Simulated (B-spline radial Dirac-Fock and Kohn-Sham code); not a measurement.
**Dipole and non-dipole photoemission parameters of Db 6d3/2**

System: the free dubnium atom, configuration [Rn] 5f14 6d3 7s2 (predicted ground configuration); threshold 5.95 eV (orbital energy of the model). Method: Dirac-Hartree-Slater photoionisation with a Latter tail; cross sections with all multipoles, angular parameters from the dipole term and its interference with E2. Computed with a radial finite-basis atomic code.

Input of the calculation (task.json; shells as n, l, electrons):

```json
{"items": [{
  "Z": 105,
  "q": 0,
  "cfg": [[1, 0, 2], [2, 0, 2], [2, 1, 6], [3, 0, 2], [3, 1, 6], [3, 2, 10], [4, 0, 2], [4, 1, 6], [4, 2, 10], [4, 3, 14], [5, 0, 2], [5, 1, 6], [5, 2, 10], [5, 3, 14], [6, 0, 2], [6, 1, 6], [6, 2, 3], [7, 0, 2]],
  "A": 268,
  "rrms": 5.9599,
  "do": "xps",
  "hv": [57.5, 58.8, 60, 62.8, 71.6, 75.5, 82.1, 105.0, 114.0, 175.0, 277.0, 288.0, 377.0, 526.0, 546.0, 892.0, 1020.0, 1140.0, 1190.0, 1253.6, 1486.9, 2984.4, 3180.0, 4000, 4070.0, 5414.7, 7230.0, 11700.0, 12000, 15000]
}]}
```

Command: `python xray2_run.py task.json out`

```tsv
hν (eV)	σ (kb)	β	γ	δ
57.5	577	1.001	0.074	0.018
58.8	540	1.020	0.076	0.018
60	509	1.038	0.079	0.018
62.8	444	1.080	0.085	0.017
71.6	295	1.207	0.095	0.012
75.5	249	1.261	0.095	0.010
82.1	189	1.350	0.086	0.005
105	81.6	1.619	-0.005	-0.003
114	61.1	1.705	-0.035	0.000
175	12.5	1.793	0.333	-0.002
277	3.51	-0.102	0.360	-0.049
288	3.33	-0.272	0.287	-0.039
377	2.84	-0.772	-0.082	0.048
526	2.63	-0.424	-0.032	0.092
546	2.60	-0.368	-0.009	0.092
892	1.93	0.313	0.232	0.048
1020	1.70	0.465	0.250	0.033
1140	1.51	0.580	0.246	0.022
1190	1.44	0.621	0.241	0.018
1253.6	1.36	0.670	0.232	0.013
1486.9	?	?	?	?
2984.4	0.350	1.233	-0.036	0.008
3180	0.310	1.259	-0.041	0.012
4000	0.196	1.341	-0.021	0.027
4070	0.189	1.346	-0.016	0.028
5414.7	0.102	1.417	0.117	0.050
7230	0.0512	1.458	0.376	0.074
11700	0.0146	1.467	1.058	0.118
12000	0.0136	1.466	1.102	0.121
15000	0.00723	1.445	1.514	0.145
```

Problem. Give the values at Al Kα (taken as 1486.9 eV).

Solution. σ = 1.09 kb, β = 0.816, γ = 0.185, δ = 0.003.
